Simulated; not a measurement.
System: AsF₃ (charge 0, triplet). 
Geometry from a B3LYP-D3(BJ)/def2-TZVP optimisation:
```xyz
4

F     -0.8906    -1.2732    -0.2480
As     0.0868     0.1241     0.0242
F      1.7354    -0.6040     0.0768
F     -1.1630     1.4223     0.0825
```
Charge 0, spin multiplicity 3.

Computed values are from the program. Frozen core in correlated methods unless marked; unrestricted references for open shells; no spin-orbit coupling. Frozen are the shells of the preceding noble gas and the d and f shells that filled before the atom's block. Non-relativistic. CBS(X,Y): correlation extrapolated as X^-3; Hartree-Fock from the larger set. The bracket is a focal-point correction in the basis named.

Task: What is the zero-point energy at B3LYP-D3(BJ)/def2-TZVP, harmonic?

Result: 14.1 kJ/mol.

Task: What is the atomisation energy De at RI-MP2/CBS(cc-pVTZ,cc-pVQZ)+[CCSD(T)-MP2]/cc-pVTZ?

Result: 976.1 kJ/mol.

Task: What is the highest harmonic wavenumber at B3LYP-D3(BJ)/def2-TZVP?

Result: 699 cm⁻¹.

Task: What is the total energy at RI-MP2/CBS(cc-pVTZ,cc-pVQZ)+[CCSD(T)-MP2]/cc-pVTZ?

Result: -2533.7066 Eh.

Task: What is the T1 diagnostic at CCSD/cc-pVTZ?

Result: 0.018.
